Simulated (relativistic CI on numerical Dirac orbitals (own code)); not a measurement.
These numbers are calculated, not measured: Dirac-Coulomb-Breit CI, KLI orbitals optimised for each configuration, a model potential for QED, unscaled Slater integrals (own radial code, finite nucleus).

Configuration list (outside the closed core [Ar] 3d10): 4s²4p⁶4d⁷, 4s²4p⁶4d⁶4f, 4s²4p⁵4d⁸, 4s²4p⁵4d⁷4f, 4s4p⁶4d⁸, 4s4p⁶4d⁷4f, 4s²4p⁶4d⁶5s, 4s²4p⁶4d⁵4f5s, 4s²4p⁶4d⁶5p, 4s²4p⁵4d⁷5s, 4s²4p⁶4d⁶5f, 4s²4p⁶4d⁵5s5p, 4p⁶4d⁸4f, 4s²4p⁶4d⁶6s, 4s4p⁶4d⁷5s, 4p⁶4d⁹, 4p⁵4d¹⁰, 4p⁵4d⁹4f, 4s²4p⁶4d⁵5s², 4s²4p⁶4d⁴4f5s², 4s²4p⁵4d⁵4f5s², 4s4p⁶4d⁵4f5s², 4p⁶4d⁸5s, 4p⁵4d⁹5s, 4p⁵4d⁸4f5s, 4p⁶4d⁷5s², 4p⁶4d⁶4f5s², 4p⁵4d⁸5s², 4p⁵4d⁷4f5s². Double excitations out of closed p, d and f shells are left out; levels of such configurations are missing from the list, as are those of other unlisted configurations, and high levels can miss mixing partners.

At this charge energies of transitions that change n are usually good to better than 1 %, and those within a shell (Δn = 0) to a few per cent.

Outline of the computed level scheme of Hs LXVI. Lowest level of each configuration: 4s²4p⁶4d⁷ ⁴F9/2 at 0.000 eV; 4s²4p⁶4d⁶4f ⁴G°9/2 at 354.957 eV.

Some strong electric-dipole decays among the lowest 45 levels: 4s²4p⁶4d⁶4f ⁴G°11/2 → 4s²4p⁶4d⁷ ⁴F9/2 (1.0e+12 s⁻¹); 4s²4p⁶4d⁶4f ²D°3/2 → 4s²4p⁶4d⁷ ²P3/2 (5.7e+11 s⁻¹); 4s²4p⁶4d⁶4f ²F°5/2 → 4s²4p⁶4d⁷ ²D5/2 (3.9e+11 s⁻¹); 4s²4p⁶4d⁶4f ²F°7/2 → 4s²4p⁶4d⁷ ²D5/2 (3.3e+11 s⁻¹); 4s²4p⁶4d⁶4f ²D°5/2 → 4s²4p⁶4d⁷ ²P3/2 (2.5e+11 s⁻¹); 4s²4p⁶4d⁶4f ⁴F°9/2 → 4s²4p⁶4d⁷ ⁴F9/2 (2.1e+11 s⁻¹); 4s²4p⁶4d⁶4f ²F°7/2 → 4s²4p⁶4d⁷ ²D5/2 (2.1e+11 s⁻¹); 4s²4p⁶4d⁶4f ²D°3/2 → 4s²4p⁶4d⁷ ²D5/2 (2.0e+11 s⁻¹).

LS names give the leading component of a level, which can be under half, so a name can repeat, a term be missing and a line seem to break the LS rules.

Run time: the run behind this took 21 s (wall time) on one thread of Intel Xeon Platinum 8259CL (Skylake/Cascade Lake). The host was shared, so the time is rough.
